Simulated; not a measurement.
Reaction (ligand exchange at the Si–C bond): `C=C[SiH](F)OC` + `N=C=O` → `CO[SiH](F)N=C=O` + ethylene

Calculated with an electronic-structure code (gas phase, PBE0-D4/def2-TZVP geometries, no zero-point term in ΔE). CCSD(T)/CBS adds triple-zeta CCSD(T) − MP2 to the extrapolated MP2 energy (def2 sets, frozen cores). This one scheme is used for every species. DFT in def2-TZVPP. B3LYP here is the variant with VWN-RPA as its local correlation; programs differ in this. One conformer a species, not always the lowest.

`C=C[SiH](F)OC`:

Cartesian coordinates in Å:
```
C -1.419 -1.179 0.744
C -1.544 0.077 0.322
Si -0.128 1.267 0.311
F -0.316 2.201 -0.976
O 1.305 0.501 0.254
C 1.756 -0.330 -0.795
H -2.256 -1.870 0.769
H -0.466 -1.571 1.089
H -2.525 0.416 -0.008
H -0.072 2.150 1.494
H 2.099 0.271 -1.641
H 2.594 -0.922 -0.423
H 0.972 -1.010 -1.141
```

`N=C=O`:

Cartesian coordinates in Å:
```
N 0.033 0.405 0.649
C 0.221 -0.121 -0.422
O 0.524 -0.556 -1.455
H -0.777 0.272 1.228
```

`CO[SiH](F)N=C=O`:

```xyz
11

C     0.539   -0.797   -1.623
O    -0.210   -1.235   -0.506
Si   -0.248   -0.572    0.960
F     1.142   -0.758    1.707
N    -0.505    1.104    0.834
C    -0.705    2.230    1.185
O    -0.903    3.335    1.482
H     0.406    0.276   -1.791
H     0.182   -1.338   -2.500
H     1.602   -1.009   -1.484
H    -1.300   -1.234    1.737
```

`C=C`:

```xyz
6

C     0.233    0.579   -0.219
C    -0.233   -0.579    0.219
H     0.149    0.869   -1.261
H     0.718    1.286    0.446
H    -0.149   -0.869    1.261
H    -0.717   -1.286   -0.446
```

CCSD(T)/CBS gives -1.07 eV.

Problem. Another level gave -1.08 eV. Which?
A. SCS-MP2/def2-TZVPP
B. PBE/def2-TZVPP
C. HF/def2-TZVPP
D. B3LYP-D4/def2-TZVPP

Solution. D. B3LYP-D4 -1.08, PBE -0.97, HF/def2-TZVPP -1.30, SCS-MP2/def2-TZVPP -1.12 eV.

Largest T1 diagnostic among the species: 0.018.

The D4 term adds +0.04 eV with B3LYP and +0.02 eV with PBE0; it sums over pairs of atoms, weighted by their polarisabilities, and B3LYP, whose exchange is more repulsive, gets the larger term. In def2-TZVPP, CCSD(T) changes the Hartree–Fock value by +0.23 eV (the triples alone add +0.04 eV) and MP2 changes it by +0.20 eV. From PBE to PBE0 (25 % exact exchange), in def2-TZVPP and without D4, ΔE moves by −0.07 eV.

CCSD(T)/CBS has its own doubt, a few kJ/mol and more with outer-core shells, so smaller differences from it don't rank the levels.

Wall-clock times of runs on species here (4 to 13 atoms): PBE0-D4/def2-TZVPP single point (4 runs), 0.5 to 27 s each on 2 threads, plus one NVIDIA H100 GPU for 2 of the runs; CCSD(T)/def2-TZVPP single point (4 runs), 2.7 to 12 s each on 2 threads, plus one NVIDIA H100 GPU for 2 of the runs; B3LYP-D4/def2-TZVPP single point (4 runs), 0.85 to 12 s each on 2 threads, plus one NVIDIA H100 GPU for 2 of the runs; PBE0-D4/def2-TZVP vibrational analysis (3 runs), 12 to 68 s each on 2 threads, plus one NVIDIA H100 GPU for one of the runs; PBE0-D4/def2-TZVP relaxation (4 runs), 2.9 to 76 s each on 2 threads, plus one NVIDIA H100 GPU for 2 of the runs. The processor was AMD EPYC 7R13 (where recorded). Some hosts and some GPUs were shared with other jobs. The program was a development build.
